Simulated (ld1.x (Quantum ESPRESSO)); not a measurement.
## Building the RRKJ potential for curium (LDA (PZ), scalar-relativistic).

Cm, norm-conserving RRKJ (Kleinman–Bylander form), made with ld1.x (Quantum ESPRESSO) 7.5 (LDA (PZ), scalar-relativistic). Core [Xe] 4f14 5d10, reference 5f6 6s2 6p6 6d2 7s2 7p0. Waves: 6p (bound): rc 2.80 bohr; 6d (bound): rc 3.80 bohr; 5f (bound): rc 1.35 bohr; 6s (bound): rc 1.35 bohr. Local part: the s channel. Core correction: none.

Occupied shells without a wave of their own: 7s. They enter only through the test configuration that unscreens the potential.

(1) Estimate the cutoffs (Ry, on a coarse ladder) from which the occupation-weighted sum of valence levels, in a spherical-Bessel basis at the reference potential, stays within 10 and 1 mRy of its value at 400 Ry.

(2) What does a ghost test show?

(3) Tests: 5f7 6s2 6p6 6d1 7s2 7p0; 5f7 6s2 6p6 6d1 7s1 7p0; 5f7 6s2 6p6 6d1 7s0 7p0; 5f7 6s1 6p6 6d1 7s2 7p0; 5f8 6s2 6p6 6d0 7s2 7p0; 5f6 6s2 6p6 6d2 7s1 7p0; 5f7 6s2 6p5 6d1 7s2 7p0. Which has the largest error in its energy relative to the reference configuration, and how large is it?

Answers

(1) 110 Ry and 140 Ry.

(2) No extra level below or beside the all-electron valence levels (p, d, f, s tested).

(3) 5f7 6s2 6p6 6d1 7s0 7p0, with -320 meV (all-electron minus pseudo) on +14.29 eV.

The run behind this took 3.6 s of wall time on one thread (processor not recorded).
